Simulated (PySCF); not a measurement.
# Assigning NMR signals

Molfile (atoms numbered from 1):
```
C3H9BO
     RDKit          3D

 14 13  0  0  0  0  0  0  0  0999 V2000
    1.8091    0.1782    0.1101 C   0  0  0  0  0  0  0  0  0  0  0  0
    0.7284   -0.0684    1.1673 C   0  0  0  0  0  0  0  0  0  0  0  0
   -0.6645   -0.4529    0.5275 B   0  0  0  0  0  0  0  0  0  0  0  0
   -1.5329    0.5947   -0.2770 C   0  0  0  0  0  0  0  0  0  0  0  0
   -1.0920   -1.7322    0.7102 O   0  0  0  0  0  0  0  0  0  0  0  0
    2.7800    0.4292    0.5662 H   0  0  0  0  0  0  0  0  0  0  0  0
    1.5423    1.0098   -0.5618 H   0  0  0  0  0  0  0  0  0  0  0  0
    1.9687   -0.7112   -0.5206 H   0  0  0  0  0  0  0  0  0  0  0  0
    0.6041    0.8482    1.7726 H   0  0  0  0  0  0  0  0  0  0  0  0
    1.0523   -0.8639    1.8581 H   0  0  0  0  0  0  0  0  0  0  0  0
   -2.0556    1.2419    0.4511 H   0  0  0  0  0  0  0  0  0  0  0  0
   -0.9110    1.2689   -0.8866 H   0  0  0  0  0  0  0  0  0  0  0  0
   -2.3030    0.1508   -0.9282 H   0  0  0  0  0  0  0  0  0  0  0  0
   -1.9348   -1.9074    0.2789 H   0  0  0  0  0  0  0  0  0  0  0  0
  1  2  1  0
  2  3  1  0
  3  4  1  0
  3  5  1  0
  1  6  1  0
  1  7  1  0
  1  8  1  0
  2  9  1  0
  2 10  1  0
  4 11  1  0
  4 12  1  0
  4 13  1  0
  5 14  1  0
M  END
```

PySCF 2.14 calculation with geometry from PBE0-D3(BJ)/def2-SVP, spin–spin couplings from B3LYP/pcJ-1 (spin–dipole term only in couplings to heteroatoms) and GIAO PBE0/pcSseg-1 shieldings; rapidly exchanging positions averaged, a single conformation, non-relativistic, in vacuum.

δ = σ(ref) − σ, references computed at the same level: 13C, 1H vs TMS.

Q: Assign these signals to the numbered atoms. 13C{1H} NMR (computed): δ 15.3 (CH2), 11.1 (CH3), 5.8 (CH3).

A: 
| δ (ppm) | atoms | environment | reason |
| --- | --- | --- | --- |
| 15.3 | C2 | sp3 CH2 bonded to B | – |
| 11.1 | C1 | methyl carbon | a saturated carbon with 1 carbon neighbour and no heteroatom attached |
| 5.8 | C4 | methyl carbon bonded to B | – |

Q: Assign these signals to the numbered atoms. 1H NMR (600 MHz, computed): δ 4.98 (br s, 1H), 0.97 (t, J = 9.3 Hz, 3H), 0.70 (q, J = 9.3 Hz, 2H), 0.34 (s, 3H).

A: 
```tsv
δ (ppm)	atoms	environment	reason
4.98	H14	hydrogen on an oxygen bonded to B	labile proton, position sensitive to the medium
0.97	H6/H7/H8	hydrogen on a methyl carbon	–
0.70	H9/H10	hydrogen on an sp3 CH2 bonded to B	–
0.34	H11/H12/H13	hydrogen on a methyl carbon bonded to B	–
```

OH and NH positions are those of a molecule without intermolecular hydrogen bonds; in solution they move with solvent, concentration and temperature, and exchange usually removes their couplings. A carbon bonded to boron is broadened by the quadrupolar boron nucleus and is often missing from a measured spectrum. Multiplet labels drop couplings under 1 Hz and merge nearly equal ones. Unscaled 3J(H,H) at this level run about 10 % above measured values. Shifts are as computed. Against solution values, carbons near 30 ppm lie about +2 ppm off and those near 130 ppm about +5 ppm. Of 1313 compounds with measured shifts, 239 miss one by over three times the rms of a fit or turn the order of signals round; such compounds aren't used in these exercises.

Wall-clock times with 14 atoms in the input: PBE0/pcSseg-1 NMR shielding, 11 s; B3LYP/pcJ-1 indirect spin-spin coupling, 21 s. They ran on one thread of Arm Neoverse V2. This isn't a like-for-like benchmark. The hosts were shared with other jobs.
